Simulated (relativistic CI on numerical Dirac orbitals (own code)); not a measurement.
Sensitivity of the levels of Lr83+ to α and to the nuclear radius

Calculated at this level of theory: Dirac-Coulomb-Breit CI, KLI orbitals optimised for each configuration, derivatives by finite differences, unscaled Slater integrals, QED left out (own radial code, finite nucleus).

Configurations in the expansion (outside the closed core [Ne]): 3s²3p⁶3d², 3s²3p⁵3d³, 3s3p⁶3d³, 3s²3p⁶3d4s, 3s²3p⁶3d4p, 3s²3p⁶4s². Double excitations out of closed p, d and f shells are left out; levels of such configurations are missing from the list, as are those of other unlisted configurations, and high levels can miss mixing partners.

With x = (α/α₀)² − 1 an excitation energy changes as ω = ω₀ + qx; K = 2q/ω₀ is the relative enhancement. Terms are leading LS components, so labels can repeat. The field-shift factor is F = δν/δ⟨r²⟩ for the transition from the lowest level.

Lowest level 3s²3p⁶3d² ³F2.

| Level | ω₀ (cm⁻¹) | q (cm⁻¹) | K | F (GHz/fm²) |
| --- | --- | --- | --- | --- |
| 3s²3p⁶3d² ³P0 | 320325 | 45570 | 0.285 | 12.8 |
| 3s²3p⁶3d² ³F3 | 2789397 | 2.957e+06 | 2.12 | 418 |
| 3s²3p⁶3d² ³P2 | 2919570 | 2.963e+06 | 2.03 | 415 |
| 3s²3p⁶3d² ¹G4 | 2955998 | 2.943e+06 | 1.99 | 421 |
| 3s²3p⁶3d² ³P1 | 2996156 | 2.991e+06 | 2 | 418 |
| 3s²3p⁵3d³ ³D°2 | 3477337 | 419500 | 0.241 | 333 |
| 3s²3p⁵3d³ ³P°1 | 3572065 | 448500 | 0.251 | 338 |
| 3s²3p⁵3d³ ³F°3 | 3594745 | 406300 | 0.226 | 335 |
| 3s²3p⁵3d³ ³P°0 | 3599790 | 442600 | 0.246 | 338 |
| 3s²3p⁶3d² ³F4 | 5674939 | 5.916e+06 | 2.08 | 836 |
| 3s²3p⁶3d² ¹D2 | 5795608 | 5.94e+06 | 2.05 | 835 |
| 3s²3p⁶3d² ¹S0 | 6102231 | 5.959e+06 | 1.95 | 850 |
| 3s²3p⁵3d³ ⁵F°3 | 6141827 | 3.357e+06 | 1.09 | 745 |
| 3s²3p⁵3d³ ⁵G°4 | 6206680 | 3.342e+06 | 1.08 | 746 |
| 3s²3p⁵3d³ ³P°2 | 6233323 | 3.36e+06 | 1.08 | 746 |
| 3s²3p⁵3d³ ³H°6 | 6277563 | 3.282e+06 | 1.05 | 744 |
| 3s²3p⁵3d³ ⁵D°2 | 6287451 | 3.375e+06 | 1.07 | 750 |
| 3s²3p⁵3d³ ³G°5 | 6294659 | 3.311e+06 | 1.05 | 747 |
| 3s²3p⁵3d³ ⁵D°1 | 6296526 | 3.373e+06 | 1.07 | 744 |
| 3s²3p⁵3d³ ³G°3 | 6320802 | 3.346e+06 | 1.06 | 748 |
| 3s²3p⁵3d³ ³F°4 | 6322794 | 3.329e+06 | 1.05 | 748 |
| 3s²3p⁵3d³ ⁵D°0 | 6326051 | 3.369e+06 | 1.07 | 747 |
| 3s²3p⁵3d³ ³G°4 | 6398024 | 3.331e+06 | 1.04 | 751 |

At this charge energies of transitions that change n are usually good to better than 1 %, and those within a shell (Δn = 0) to a few per cent.
